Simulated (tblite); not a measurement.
C3H9GaGeS.
SMILES with atom numbers: `[GaH2:1][CH2:2][S:3]/[CH:4]=[CH:5]\[GeH3:6]` (hydrogens: H7, H8 on Ga1; H9, H10 on C2; H11 on C4; H12 on C5; H13, H14, H15 on Ge6)

Computed with GFN2-xTB (tblite), gas phase: L-BFGS steps from a force-field or distance-geometry start until the largest atomic force falls under 0.01 eV/Å.

Step 73: E = -470.3249 eV
```
atom  x, y, z in Å  |  force x, y, z in eV/Å
Ga1     2.8965    0.1911   -0.2583    0.078  -0.002  -0.003
C2      1.1576    1.2210   -0.1253    0.023   0.013   0.017
S3      0.2560    0.3164   -1.4562   -0.011  -0.022  -0.041
C4     -0.0617   -1.1513   -0.5069    0.000   0.019   0.027
C5     -1.2614   -1.2989    0.0263    0.011   0.015   0.029
Ge6    -2.5633    0.1353   -0.1980   -0.050  -0.008  -0.037
H7      2.9900   -1.2764   -0.8083   -0.002   0.043  -0.003
H8      4.2997    0.8754    0.0016   -0.024  -0.029  -0.004
H9      0.5154    1.2422    0.7569   -0.021  -0.026   0.057
H10     1.2626    2.2481   -0.4879    0.036   0.034  -0.031
H11     0.7699   -1.8448   -0.4030   -0.014  -0.015  -0.028
H12    -1.4907   -2.1850    0.6031   -0.003  -0.009   0.018
H13    -2.9672    0.3198   -1.6175   -0.020  -0.013   0.010
H14    -3.7781   -0.2081    0.6123    0.005   0.004  -0.025
H15    -2.0296    1.4231    0.3338   -0.009  -0.003   0.015
```

Step 74: E = -470.3256 eV
```
atom  x, y, z in Å  |  force x, y, z in eV/Å
Ga1     2.9014    0.1895   -0.2616    0.067  -0.003  -0.011
C2      1.1646    1.2227   -0.1237   -0.011   0.009  -0.002
S3      0.2471    0.3233   -1.4495    0.029  -0.015  -0.025
C4     -0.0629   -1.1453   -0.5007    0.001   0.009   0.020
C5     -1.2652   -1.3004    0.0240   -0.008   0.012   0.052
Ge6    -2.5694    0.1312   -0.2036   -0.020   0.003  -0.020
H7      2.9901   -1.2763   -0.8172    0.000   0.044  -0.004
H8      4.3049    0.8698    0.0002   -0.015  -0.027  -0.001
H9      0.5284    1.2419    0.7635   -0.012  -0.020   0.047
H10     1.2669    2.2505   -0.4858    0.042   0.025  -0.021
H11     0.7733   -1.8331   -0.3909   -0.021  -0.005  -0.031
H12    -1.4946   -2.1866    0.6007    0.003  -0.013   0.012
H13    -2.9757    0.3098   -1.6223   -0.023  -0.003  -0.001
H14    -3.7811   -0.2075    0.6110   -0.016  -0.007  -0.017
H15    -2.0322    1.4183    0.3284   -0.018  -0.010   0.002
```

Step 75: E = -470.3261 eV
```
atom  x, y, z in Å  |  force x, y, z in eV/Å
Ga1     2.9051    0.1886   -0.2637    0.032   0.004  -0.014
C2      1.1685    1.2243   -0.1228   -0.026   0.005  -0.011
S3      0.2419    0.3279   -1.4463    0.056  -0.008  -0.005
C4     -0.0634   -1.1412   -0.4971    0.000   0.001   0.012
C5     -1.2666   -1.3005    0.0241   -0.021   0.012   0.060
Ge6    -2.5731    0.1288   -0.2073    0.007   0.010  -0.001
H7      2.9887   -1.2752   -0.8224    0.004   0.035  -0.009
H8      4.3075    0.8644   -0.0002    0.007  -0.018   0.004
H9      0.5364    1.2399    0.7685    0.003  -0.009   0.020
H10     1.2694    2.2530   -0.4845    0.038   0.005  -0.004
H11     0.7749   -1.8265   -0.3860   -0.024   0.003  -0.029
H12    -1.4953   -2.1868    0.6012    0.007  -0.012   0.007
H13    -2.9803    0.3023   -1.6255   -0.025   0.004  -0.012
H14    -3.7831   -0.2070    0.6090   -0.032  -0.016  -0.009
H15    -2.0349    1.4160    0.3255   -0.024  -0.015  -0.009
```

Step 76: E = -470.3266 eV
```
atom  x, y, z in Å  |  force x, y, z in eV/Å
Ga1     2.9078    0.1879   -0.2651   -0.010   0.015  -0.014
C2      1.1702    1.2257   -0.1223   -0.021  -0.001  -0.009
S3      0.2395    0.3311   -1.4450    0.065  -0.006   0.012
C4     -0.0634   -1.1377   -0.4948   -0.007  -0.006   0.009
C5     -1.2666   -1.2994    0.0260   -0.019   0.012   0.052
Ge6    -2.5756    0.1272   -0.2099    0.018   0.010   0.015
H7      2.9864   -1.2735   -0.8265    0.007   0.020  -0.016
H8      4.3095    0.8578   -0.0004    0.030  -0.005   0.009
H9      0.5409    1.2373    0.7723    0.017   0.005  -0.010
H10     1.2714    2.2554   -0.4830    0.028  -0.016   0.012
H11     0.7762   -1.8217   -0.3838   -0.025   0.006  -0.025
H12    -1.4942   -2.1862    0.6030    0.008  -0.007   0.006
H13    -2.9835    0.2965   -1.6279   -0.024   0.007  -0.018
H14    -3.7847   -0.2075    0.6073   -0.040  -0.020  -0.006
H15    -2.0383    1.4149    0.3227   -0.026  -0.015  -0.015
```

Q: Estimate the geometry and energy of step 77. (The exact step hangs on the optimiser's Hessian estimate; all steps are aligned on step 76, rigid shifts and turns removed.)

A: E = -470.3271 eV, largest force 0.063 eV/Å
```
atom  x, y, z in Å  |  force x, y, z in eV/Å
Ga1     2.9102    0.1871   -0.2667   -0.045   0.026  -0.012
C2      1.1716    1.2271   -0.1215   -0.001  -0.006  -0.001
S3      0.2385    0.3347   -1.4438    0.058  -0.009   0.024
C4     -0.0635   -1.1334   -0.4920   -0.016  -0.008   0.008
C5     -1.2667   -1.2976    0.0288   -0.005   0.011   0.030
Ge6    -2.5784    0.1254   -0.2126    0.011   0.004   0.023
H7      2.9839   -1.2713   -0.8321    0.009   0.003  -0.024
H8      4.3127    0.8494   -0.0007    0.047   0.007   0.014
H9      0.5451    1.2345    0.7760    0.027   0.018  -0.034
H10     1.2743    2.2577   -0.4805    0.016  -0.030   0.024
H11     0.7779   -1.8152   -0.3805   -0.025   0.003  -0.021
H12    -1.4925   -2.1855    0.6049    0.009  -0.001   0.007
H13    -2.9879    0.2905   -1.6307   -0.019   0.006  -0.017
H14    -3.7869   -0.2093    0.6058   -0.040  -0.020  -0.007
H15    -2.0428    1.4138    0.3183   -0.025  -0.004  -0.015
```

The energy changes by -0.0005 eV. The first-order estimate −F·Δx gives -0.0007 eV and the mean of the old and new forces, exact on a quadratic surface, -0.0005 eV. The step makes an angle of 77° with the force vector and moves no atom by more than 0.009 Å.

What follows is the cost of the whole relaxation. The run took 1.1 s wall on Arm Neoverse V2, one thread, shared host with 96 logical CPUs at a one-minute load of 38.
